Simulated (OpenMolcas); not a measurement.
**Mn4+: ligand-field states by method**

Mn4+ with 6 ligands (cyanide (C-bound)) in octahedral coordination (Oh) at 1.98 Å. A charge of +0.333 e stands 2.6 Å behind each ligand. Ligand basis ANO-RCC-VDZP.

```
Program             : OpenMolcas
Basis               : ANO-RCC-VTZP [6s5p3d2f1g]
Scalar Hamiltonian  : DKH2, point nucleus
Active space        : 3 electrons in 5 orbitals (3d)
State averaging     : 2S+1 = 4 even, 10 roots; 2S+1 = 2 even, 40 roots
Spin-orbit coupling : state interaction with AMFI integrals over the reference wave functions
```

I. CASSCF
II. SS-CASPT2, IPEA 0.25 Eh, imaginary shift 0.1 Eh (closed shells correlated: 3s 3p and the ligand valence shells)

Spin-free states (labels of O, the rotations of Oh) in cm-1, each column counted from its own energy of the first state listed:

```tsv
State	Degeneracy	I	II
4A2	1	0	0
2E	2	21383	12080
2S+1 = 2	3	22204	12450
4T2	3	32649	44010
2S+1 = 2	3	32927	21830
4T1	3	42242	50860
2S+1 = 2	3	48712	51500
2S+1 = 2	1	48944	51110
2S+1 = 2	3	51512	54340
2E	2	54528	55610
2S+1 = 2	3	55950	57480
2S+1 = 2	3	64103	63050
2S+1 = 2	1	66125	64050
4T1	3	73433	92560
2E	2	81504	77140
2S+1 = 2	3	84490	98760
2S+1 = 2	3	85079	99290
2S+1 = 2	3	91801	102140
2S+1 = 2	3	107605	114130
2E	2	128038	149840
```

From I to II, I's first state of the same spin (4T2) moves from 32649 to 44010 cm-1, by about +11000 cm-1.

From I to II, I's first state of another spin (2E) moves from 21383 to 12080 cm-1, by about -9300 cm-1.

I: A least-squares ligand-field fit to the states below 45000 cm-1, each weighted by its degeneracy and with a free common offset, gives 10Dq = 32538 cm-1, B = 896 cm-1 and C = 4810 cm-1 (C/B = 5.37), with an rms deviation of 59 cm-1. 

χT at 300 K: I 1.85, II 1.86 cm3 K/mol.

Roots that are degenerate in the reference are averaged as groups; the widest CASPT2 spread within a group is 1200 cm-1 (the 3-fold group of multiplicity 2 near 102000 cm-1 above the lowest state of its run, II). Shifts and gaps below about the spread of the groups concerned are not significant. Over all roots computed the reference weight is 0.52 to 0.54 in II; a low but even weight reflects the number of correlated electrons. The least metal-like active orbital is 74 % on the metal (Löwdin) and no ligand orbital is active, so the numbers are rough. Ligand-to-metal charge-transfer states are missing. With cyanide B can be far above the real value. With no ligand orbital active B as a rule stays too high, so bands that hang on it stand too high and its fall with covalency is understated. No π* orbital is active, which lowers the field, and the bond length is a model value, so 10Dq can be off either way by tens of per cent, and charge-transfer states below the high d-d states are missing. Without dynamic correlation the repulsion within the d shell is too large (B by tens of per cent), so at a given field states of lower spin stand too high (holds for I). With one d shell and no ligand orbital active, 10Dq can be off by a tenth or more (holds for II). The distance lies 4 % over the 1.91 Å that this model takes as the normal distance (a Shannon-type radius plus a fixed donor radius); by an R⁻⁵ law this alone changes a d-shell field by about -16 %. No measured value stands beside these numbers; the geometry is a model, was not optimised and need not be the one that this ion takes.

Timing: of two timed runs behind this (inputs of 13 atoms), the shorter needed 46 s of wall time and the longer 13 min, on one thread of Intel Xeon 6975P-C (Granite Rapids). Launch command: `OMP_NUM_THREADS=1 MOLCAS_MEM=2457 MOLCAS_PROJECT=a pymolcas a.inp > a.log`. The hosts were shared with other jobs, which can slow a run.
